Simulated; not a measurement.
A set of 12 reactions (redistribution), with CCSD(T)/CBS values in kJ/mol:

| reaction | ΔE |
| --- | --- |
| `[CH3][Al]([CH3])[OH]` + `NB(N)Br` → `[CH3][Al]([NH2])[OH]` + `CB(N)Br` | -13.7 |
| `O[SiH](P)S` + `CC[SiH2][SiH3]` → `CC[SiH2]P` + `O[SiH]([SiH3])S` | 8.0 |
| `FB(F)[SeH]` + `[F][Hf]([F])([F])[SeH]` → `[F][Hf]([F])([SeH])[SeH]` + `FB(F)F` | -10.5 |
| `[CH3][Al]([F])[SiH2]F` + `CC(C)O[SiH2]Cl` → `CC(C)[O][Al]([CH3])[F]` + `F[SiH2][SiH2]Cl` | -29.6 |
| `N=C[SiH2]F` + `O[SiH](O)C[SiH2]Cl` → `N=C[SiH3]` + `O[Si](O)(F)C[SiH2]Cl` | -29.2 |
| `BOCBS` + `CC[SiH2]Br` → `CCBS` + `BOC[SiH2]Br` | 15.4 |
| `B[CH2][Ga]([CH3])[F]` + `CBCF` → `[CH3][Ga]([F])[F]` + `BCCBC` | -103.6 |
| `C=C[Te][SiH3]` + `N[SiH2]C=O` → `O=C[Te][SiH3]` + `C=C[SiH2]N` | -47.7 |
| `[CH3][Sn][NH2]` + `OB([SiH3])O[SiH3]` → `[NH2][Sn][O][SiH3]` + `CB(O)[SiH3]` | 14.9 |
| `C=CC[SiH](F)F` + `[SiH3]N[CH2][GeH3]` → `F[SiH](F)[CH2][GeH3]` + `C=CCN[SiH3]` | -27.4 |
| `C[Se][SnH3]` + `C/C=[CH]/[AlH2]` → `[AlH2]/[CH]=[CH]/[SnH3]` + `C[Se]C` | 111.3 |
| `C=C[CH2][Al]([F])[Cl]` + `FC(F)(F)C1=CC(C(F)(F)F)=[O+][Al-]([Cl])([Cl])[O]1` → `FC(F)(F)C1=CC(C(F)(F)F)=[O+][Al-]([F])([Cl])[O]1` + `C=C[CH2][Al]([Cl])[Cl]` | 1.6 |

Isolated molecules relaxed with PBE0-D4/def2-TZVP; ΔE leaves out vibrations. CCSD(T)/CBS adds triple-zeta CCSD(T) − MP2 to the extrapolated MP2 energy (def2 sets, frozen cores). This one scheme is used for every species. Double bonds are as drawn, so ΔE can hold a change between cis and trans. Functionals use def2-TZVPP. B3LYP here is the variant with VWN-RPA as its local correlation; programs differ in this. Elements past krypton have def2 core potentials. For Br, Ga, Ge, Hf, Se, Sn, Te outer-core shells are correlated without core-valence functions, which leaves a few kJ/mol of doubt a bond. Scalar relativity is left out up to krypton. One conformer a species, not always the lowest.

Task: Give the mean, mean absolute and largest difference (level minus CCSD(T)/CBS, kJ/mol) for: PBE-D4, PBE0-D4, ωB97X-V, ωB97M-V, PBE, PBE0, B3LYP, MP2/def2-TZVPP, SCS-MP2/def2-TZVPP, CCSD/def2-TZVPP, CCSD(T)/def2-TZVPP, HF/def2-QZVPP, MP2/def2-QZVPP, SCS-MP2/def2-QZVPP. (Best estimate.)

Result: Computed: 
```csv
level,mean,mean absolute,largest
PBE-D4,1.9,5.5,-15.7
PBE0-D4,1.7,3.6,-8.0
ωB97X-V,1.8,2.1,13.9
ωB97M-V,1.7,2.1,7.1
PBE,2.1,5.9,-15.9
PBE0,1.9,3.9,-8.1
B3LYP,1.7,3.8,9.0
MP2/def2-TZVPP,-1.7,3.0,-10.1
SCS-MP2/def2-TZVPP,-1.1,2.4,-8.7
CCSD/def2-TZVPP,-0.3,2.2,-6.9
CCSD(T)/def2-TZVPP,-0.7,2.0,-9.3
HF/def2-QZVPP,0.5,5.1,12.2
MP2/def2-QZVPP,-1.4,2.0,-10.2
SCS-MP2/def2-QZVPP,-0.9,1.8,-8.9
```

The largest T1 diagnostic in the set is 0.016, for `[NH2][Sn][O][SiH3]` (customary mark 0.02).

CCSD(T)/CBS is a level of theory with its own doubt, and the functionals carry their triple-zeta basis error, so these figures describe this set and don't rank the functionals.

Wall-clock times of runs on species here (4 to 17 atoms): PBE-D4/def2-TZVPP single point (48 runs), 0.45 to 17 s each on 2 to 11 threads, plus one NVIDIA H100 GPU for 6 of the runs; wB97X-V/def2-TZVPP single point (48 runs), 0.75 to 39 s each on 2 to 11 threads, plus one NVIDIA H100 GPU for 6 of the runs; wB97M-V/def2-TZVPP single point (48 runs), 1.1 to 29 s each on 2 to 11 threads, plus one NVIDIA H100 GPU for 6 of the runs; MP2/def2-QZVPP single point (44 runs), 3.6 to 53 s each on 2 to 11 threads, plus one NVIDIA H100 GPU for 8 of the runs; PBE0-D4/def2-TZVP relaxation (48 runs), 2.3 s to 2.9 min each on 2 to 11 threads, plus one NVIDIA H100 GPU for 8 of the runs; PBE0-D4/def2-TZVP vibrational analysis (32 runs), 5.5 s to 5.9 min each on 2 to 4 threads. They ran on various AMD EPYC, Arm Neoverse and Intel Xeon processors (where recorded). Some hosts and some GPUs were shared with other jobs. The program was a development build.
